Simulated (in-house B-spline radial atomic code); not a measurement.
Neutral mendelevium is squeezed into an impenetrable sphere of radius R (the orbitals vanish at R). Level of theory: Dirac-Kohn-Sham LDA VWN5, spherical fractional occupations, Fermi nucleus of rms radius 5.89206 fm; calculated with a radial B-spline atomic code at the basis-set limit.

Energies in eV above the free atom in [Rn] 5f13 7s2:

```tsv
R (bohr)	highest level (eV)	[Rn] 5f13 7s2	[Xe] 4f14 5d10 5f13 6s2 6p5 7s2 7d1	[Xe] 4f14 5d10 5f13 6s2 6p5 6d1 7s2
8.92	-4.12	0.1065	33.98	27.84
6.38	-2.81	1.422	40.85	29.29
5.13	-0.0827	5.264	52.71	33.61
4.17	6.06	16.06	77.59	45.7
3.65	13.8	32.03	108.1	63.26
3.03	34.3	82.76	190.8	118
2.61	65.3	174.7	323.2	215.4
2.1	154	501.2	745.9	556.5
1.97	195	677	961.5	738.6
1.23	969	5540	6380	5683
```

(1) Does [Xe] 4f14 5d10 5f13 6s2 6p5 7s2 7d1 fall below [Rn] 5f13 7s2 under compression?

(2) Does [Xe] 4f14 5d10 5f13 6s2 6p5 6d1 7s2 fall below [Rn] 5f13 7s2 under compression?

The highest level is first positive in the row R = 4.17 bohr, pushed up by confinement above the zero of the free ion's potential. Each configuration is held fixed and needn't be the lowest in the sphere.

Results:

(1) No, it stays above over the whole range.

(2) No, it stays above over the whole range.

Timing: 31 timed runs behind this took 0.96 to 2.8 s of wall time each (median 1.1 s), on one thread (processor not recorded).
